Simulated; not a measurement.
All-electron atom: the plutonium ion Pu60+ in [Ar] 3d10 4s2 4p4.

All-electron calculation, scalar-relativistic Kohn-Sham, r2SCAN, spin-polarised, spherical densities, finite nucleus; open shells are filled with parallel spins first (spin-orbit coupling, left out, can overturn this in heavy ions); meta-GGA in the generalised Kohn-Sham scheme; Fermi nuclear charge, rms radius 5.8948 fm. Program: a radial shooting solver on a logarithmic mesh with Libxc functionals.

Energy parts (Ry):
| part | energy |
|---|---|
| total | -53143.5275 |
| kinetic | 64018.5331 |
| electron-nucleus | -125380.2595 |
| Hartree | 8913.5668 |
| exchange-correlation | -695.3679 |

Orbitals (lengths in bohr, moments of r in powers of bohr; r(90%) holds 90 % of the orbital's charge):
orbital	occ.	eigenvalue (Ry)	r(90%)
1s up	1	-9253.102	0.0245
1s down	1	-9252.746	0.0245
2s up	1	-1958.251	0.0866
2s down	1	-1958.164	0.0866
2p up	3	-1661.321	0.0849
2p down	3	-1661.106	0.0849
3s up	1	-681.7452	0.207
3s down	1	-681.5576	0.207
3p up	3	-598.4940	0.216
3p down	3	-598.2635	0.216
3d up	5	-531.1228	0.202
3d down	5	-530.8798	0.202
4s up	1	-329.6796	0.396
4s down	1	-328.4449	0.396
4p up	3	-298.5768	0.417
4p down	1	-297.3578	0.418

The highest occupied level is 4p down at -4045.8 eV. The density falls to 0.001 e/bohr^3 at r = 0.76 bohr. For comparison, the ionisation energy in NIST's Atomic Spectra Database is 3993 eV (theoretical). In exact Kohn-Sham theory the highest level is minus the ionisation energy; the functional's error, spin-orbit coupling or QED terms that a run lacks, the filling of open shells and the uncertainty of a tabulated value can all part the two. Summed over all electrons, <r^2> = 0.9848 bohr^2, which gives a Langevin (diamagnetic) susceptibility term of -0.78 x 10^-6 cm^3/mol. Spin moment in Bohr magnetons: 2. The electron density at the nucleus is 8.032e+06 e/bohr^3 (large components only).

Run time: the run behind this took 0.16 s on one thread (processor not recorded).
